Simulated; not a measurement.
`CN[SiH2]F` + `O[SiH2]O[SiH2]F` → `CN[SiH2]O` + `F[SiH2]O[SiH2]F`  (redistribution)

Program: an electronic-structure code. Geometries: PBE0-D4/def2-TZVP. ΔE: electronic, gas phase. CBS: MP2 limit from def2 TZ/QZ plus the TZ coupled-cluster correction, frozen cores. DFT in def2-TZVPP. Each species was taken in one conformer, which may not be the lowest.

`CN[SiH2]F`:

Cartesian coordinates in Å:
```
C 0.142 -0.897 -1.076
N -0.315 0.319 -0.436
Si 0.041 0.787 1.152
F -0.786 0.007 2.285
H -0.610 -1.694 -1.063
H 0.429 -0.713 -2.115
H 1.027 -1.272 -0.557
H -1.078 0.771 -0.913
H -0.312 2.217 1.296
H 1.462 0.474 1.427
```

`O[SiH2]O[SiH2]F`:

```xyz
10

O     1.183   -1.118   -1.758
Si    0.619    0.292   -1.152
O     0.176    0.130    0.415
Si   -1.010    0.012    1.509
F    -1.237    1.436    2.185
H     2.044   -1.427   -1.472
H    -0.563    0.630   -1.972
H     1.665    1.341   -1.188
H    -2.284   -0.373    0.860
H    -0.593   -0.923    2.573
```

`CN[SiH2]O`:

```xyz
11

C    -0.196    0.131    1.556
N     0.678    0.202    0.406
Si    0.171    0.251   -1.222
O    -0.188   -1.179   -1.965
H    -0.327   -0.889    1.940
H    -1.184    0.510    1.284
H     0.174    0.755    2.376
H     1.632   -0.056    0.604
H     1.293    0.784   -2.025
H    -1.046    1.109   -1.230
H    -1.005   -1.616   -1.723
```

`F[SiH2]O[SiH2]F`:

Cartesian coordinates in Å:
```
F 2.162 -1.022 0.033
Si 1.081 -0.455 1.056
O -0.048 0.372 0.236
Si -1.094 0.563 -0.988
F -1.933 -0.778 -1.175
H 0.467 -1.609 1.743
H 1.768 0.476 1.972
H -2.037 1.641 -0.631
H -0.364 0.813 -2.247
```

| species | r2SCAN0-D4 energy (Eh) |
| --- | --- |
| `CN[SiH2]F` | -485.83385 |
| `O[SiH2]O[SiH2]F` | -832.42365 |
| `CN[SiH2]O` | -461.79265 |
| `F[SiH2]O[SiH2]F` | -856.46185 |

(1) Work out ΔE.

Largest T1 diagnostic among the species: 0.012.

Results:

(1) ΔE = (-461.79265) + (-856.46185) − (-485.83385) − (-832.42365) = 0.00300 Eh = +1.9 kcal/mol. CCSD(T)/CBS gives +1.8 kcal/mol.

Leaving LDA and LC-ωPBE aside and taking each functional with its dispersion term where it has one, the values, not all of them listed here, spread over 0.2 kcal/mol, from revPBE-D4 to B97M-V.

Wall times of runs on species here (9 to 11 atoms): revPBE-D4/def2-TZVPP single point (4 runs), 1.9 to 2.6 s each on 2 to 4 threads; PBE0-D4/def2-TZVPP single point (4 runs), 2.9 to 3.9 s each on 2 to 4 threads; B97M-V/def2-TZVPP single point (4 runs), 8 to 12 s each on 2 to 4 threads; CCSD(T)/def2-TZVPP single point (4 runs), 12 s to 5.7 min each on 2 to 4 threads, plus one NVIDIA H100 GPU for one of the runs. They ran on various AMD EPYC and Arm Neoverse processors (where recorded). Some hosts and some GPUs were shared, so the times are rough. The program was a development build.
